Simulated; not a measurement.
Saddle point of C3H9Al, closed shell (C₃H₆ (C=CC) + AlH₃ → C₃H₉Al ([CH3][CH2][CH2][AlH2]); bonds formed: Al1–C5, H2–C6; bonds broken: Al1–H2), PBE0-D4/def2-TZVP structure:

```json
{"atom": "Al1", "x (Å)": "0.3144", "y (Å)": "-0.7086", "z (Å)": "1.5487"}
{"atom": "H2", "x (Å)": "-1.1354", "y (Å)": "-0.7152", "z (Å)": "0.7391"}
{"atom": "H3", "x (Å)": "1.1363", "y (Å)": "-1.9901", "z (Å)": "1.1035"}
{"atom": "H4", "x (Å)": "0.1051", "y (Å)": "-0.1136", "z (Å)": "3.0028"}
{"atom": "C5", "x (Å)": "0.8744", "y (Å)": "0.8749", "z (Å)": "0.2493"}
{"atom": "C6", "x (Å)": "-0.3973", "y (Å)": "0.5445", "z (Å)": "-0.2303"}
{"atom": "C7", "x (Å)": "-0.5761", "y (Å)": "-0.2040", "z (Å)": "-1.5128"}
{"atom": "H8", "x (Å)": "1.7431", "y (Å)": "0.5308", "z (Å)": "-0.3014"}
{"atom": "H9", "x (Å)": "0.9971", "y (Å)": "1.7528", "z (Å)": "0.8720"}
{"atom": "H10", "x (Å)": "-1.2320", "y (Å)": "1.1653", "z (Å)": "0.0805"}
{"atom": "H11", "x (Å)": "0.1788", "y (Å)": "-0.9849", "z (Å)": "-1.6200"}
{"atom": "H12", "x (Å)": "-1.5645", "y (Å)": "-0.6551", "z (Å)": "-1.5928"}
{"atom": "H13", "x (Å)": "-0.4439", "y (Å)": "0.5031", "z (Å)": "-2.3386"}
```

Energies are electronic, without zero-point energy. Barriers and step energies count from the start structure reached by relaxing down the imaginary mode; all methods use the PBE0-D4 structures, on which another method's saddle can fall below an end. Basis: def2-TZVPP, with def2-QZVPP for the basis limit; cores frozen in the correlated methods. B3LYP uses VWN-RPA correlation. Extrapolation: Hartree–Fock as exp(−7.88 √X), correlation as X^−2.97.

```json
{"method": "SPW92", "barrier (eV)": "0.120", "step energy (eV)": "-0.765"}
{"method": "PBE-D4", "barrier (eV)": "0.306", "step energy (eV)": "-0.676"}
{"method": "BLYP-D4", "barrier (eV)": "0.471", "step energy (eV)": "-0.565"}
{"method": "r2SCAN-D4", "barrier (eV)": "?", "step energy (eV)": "-0.674"}
{"method": "B97M-V", "barrier (eV)": "0.433", "step energy (eV)": "-0.618"}
{"method": "PBE0-D4", "barrier (eV)": "0.375", "step energy (eV)": "-0.762"}
{"method": "B3LYP-D4", "barrier (eV)": "0.506", "step energy (eV)": "-0.649"}
{"method": "r2SCAN0-D4", "barrier (eV)": "0.389", "step energy (eV)": "-0.747"}
{"method": "BHLYP-D4", "barrier (eV)": "0.600", "step energy (eV)": "-0.717"}
{"method": "CAM-B3LYP-D4", "barrier (eV)": "0.526", "step energy (eV)": "-0.727"}
{"method": "wB97X-V", "barrier (eV)": "?", "step energy (eV)": "-0.769"}
{"method": "wB97M-V", "barrier (eV)": "0.512", "step energy (eV)": "-0.708"}
{"method": "B2PLYP", "barrier (eV)": "0.515", "step energy (eV)": "-0.715"}
{"method": "PBE-QIDH", "barrier (eV)": "0.446", "step energy (eV)": "-0.827"}
{"method": "RPA on PBE", "barrier (eV)": "0.522", "step energy (eV)": "-0.715"}
{"method": "HF", "barrier (eV)": "0.867", "step energy (eV)": "-0.659"}
{"method": "MP2", "barrier (eV)": "?", "step energy (eV)": "-0.791"}
{"method": "CCSD", "barrier (eV)": "0.607", "step energy (eV)": "-0.741"}
{"method": "CCSD(T)", "barrier (eV)": "0.552", "step energy (eV)": "-0.708"}
```

(1) Fill in the withheld barriers. (An estimate is asked for; the value comes from the calculation.)

T1 diagnostic: at most 0.015.

Results:

(1) The calculation gives: r2SCAN-D4 0.329; wB97X-V 0.511; MP2 0.542 eV. Each is the energy of the saddle less that of the start structure, by the same method.

For comparison, the barrier by CCSD(T) at an estimated basis limit (MP2 extrapolated from triple and quadruple zeta, plus CCSD(T) − MP2 in triple zeta) is 0.545 eV.

Labels in which every atom is bracketed show which atoms are joined, not bond orders.

For scale, one of the runs: CCSD(T)/def2-TZVPP, 261 basis functions, launched by `dft run in.yaml --threads 4 --pin off --events-out ev --progress --plain --max-ram 9574MiB`. Hardware: 4 CPU threads of an Arm Neoverse V1, shared host. Wall time 2.1 min; peak host memory 6.1 GiB.
